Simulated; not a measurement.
The numbers below are computed, except where a source is named.
I, 53 electrons, occupied as [Kr] 4d10 5s2 5p5. Code: a radial shooting solver on a logarithmic mesh with Libxc functionals. Model: Dirac Kohn-Sham, BLYP, spin-unpolarised, spherical densities, point nucleus; open shells are shared between the two j in proportion to 2j + 1.

Radial electron density D(r) = 4 pi r^2 rho(r):

```
   r/bohr * D(r) (the largest magnitude, 88.9, reaches the edge; | marks zero)
   0.0026 |     *
 0.003003 |      *
 0.003468 |        *
 0.004005 |          *
 0.004662 |             *
 0.005385 |                *
 0.006219 |                   *
 0.007182 |                       *
 0.008294 |                           *
 0.009579 |                               *
  0.01106 |                                   *
  0.01278 |                                      *
  0.01475 |                                        *
  0.01704 |                                          *
  0.01968 |                                          *
  0.02273 |                                         *
  0.02625 |                                        *
  0.03031 |                                      *
  0.03501 |                                     *
  0.04043 |                                     *
  0.04669 |                                       *
  0.05392 |                                           *
  0.06227 |                                                *
  0.07192 |                                                    *
  0.08306 |                                                      *
  0.09669 |                                                    *
   0.1117 |                                                *
    0.129 |                                          *
   0.1489 |                                      *
    0.172 |                                       *
   0.1986 |                                          *
   0.2294 |                                             *
   0.2649 |                                            *
    0.306 |                                      *
   0.3534 |                            *
   0.4081 |                   *
   0.4713 |               *
   0.5443 |              *
   0.6286 |                *
    0.726 |                *
   0.8384 |              *
   0.9683 |           *
    1.118 |       *
    1.291 |    *
    1.492 |   *
    1.723 |  *
    2.005 |  *
    2.316 | *
    2.675 |*
    3.089 |*
    3.567 |*
     4.12 *
    4.758 *
    5.495 *
    6.346 *
    7.329 *
    8.464 *
```

D(r) has 4 maxima, at r = 0.0192, 0.0844, 0.243, 0.698 bohr, and minima at 0.0373, 0.159, 0.511 bohr, inside which lie 2.02, 11.16, 28.99 electrons.

Timing: the run behind this took 0.16 s of wall time on one thread (processor not recorded).
